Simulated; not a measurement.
Reactions of C2H6GeO, SMILES `[CH3][GeH2][CH]=O`.

Computed with an electronic-structure code on PBE0-D4/def2-TZVP structures; ΔE is electronic, products minus reactants. CBS: MP2 limit from def2 TZ/QZ plus the TZ coupled-cluster correction, frozen cores. This one scheme is used for every species. Triplets are unrestricted, without spin–orbit coupling. For Br, Ge outer-core shells are correlated without core-valence functions, which leaves a few kJ/mol of doubt a bond. Scalar relativity is left out up to krypton. One conformer a species, not always the lowest.

```json
{"reaction": "`[CH3][GeH2][CH]=O` → `C=O` + `[CH3][GeH]`", "MP2/CBS(def2) (kJ/mol)": "156"}
{"reaction": "`[CH3][GeH2][CH]=O` + `[CH3][AlH][O][SiH2][SiH3]` → `[CH3][AlH][GeH2][CH3]` + `O=CO[SiH2][SiH3]`", "MP2/CBS(def2) (kJ/mol)": "96"}
{"reaction": "`[CH3][GeH2][CH]=O` → `C[CH2][Ge][OH]`", "MP2/CBS(def2) (kJ/mol)": "-114"}
{"reaction": "`[CH3][GeH2][CH]=O` + `[OH][Ge][F]` → `C[O][Ge][F]` + `O=[CH][GeH3]`", "MP2/CBS(def2) (kJ/mol)": "99"}
{"reaction": "`[CH3][GeH2][CH]=O` + `C[S][AlH][Cl]` → `[CH3][GeH2][AlH][Cl]` + `CSC=O`", "MP2/CBS(def2) (kJ/mol)": "40"}
{"reaction": "`[CH3][GeH2][CH]=O` → `O=[CH][GeH3]` + `[CH2]` (triplet)", "MP2/CBS(def2) (kJ/mol)": "488"}
{"reaction": "`[CH3][GeH2][CH]=O` + HBr → `[CH3][GeH2][Br]` + `C=O`", "MP2/CBS(def2) (kJ/mol)": "-115"}
{"reaction": "`[CH3][GeH2][CH]=O` + `C=N` → `C=[N][GeH2][CH3]` + `C=O`", "MP2/CBS(def2) (kJ/mol)": "-30"}
{"reaction": "`[CH3][GeH2][CH]=O` + CH₃OH → `C[O][GeH2][CH3]` + `C=O`", "MP2/CBS(def2) (kJ/mol)": "-54"}
{"reaction": "`[CH3][GeH2][CH]=O` + `C[N]([AlH2])[AlH2]` → `O=[CH][GeH2][AlH2]` + `C[N](C)[AlH2]`", "MP2/CBS(def2) (kJ/mol)": "127"}
```

(1) Give the CCSD(T)/CBS values in the same order. (Estimate.)

Largest T1 diagnostic: 0.016, for `CSC=O`.

## Answers

(1) Computed: 145, 92, -108, 92, 40, 472, -108, -24, -51, 117 kJ/mol.

Wall-clock times of runs on species here (2 to 14 atoms): PBE0-D4/def2-TZVP relaxation (23 runs), 2.4 s to 2.1 min each; PBE0-D4/def2-TZVP vibrational analysis (18 runs), 1.9 s to 5.2 min each. They ran on 2 to 4 threads of various AMD EPYC, Arm Neoverse and Intel Xeon processors (where recorded). Some hosts were shared, and the program was a development build.
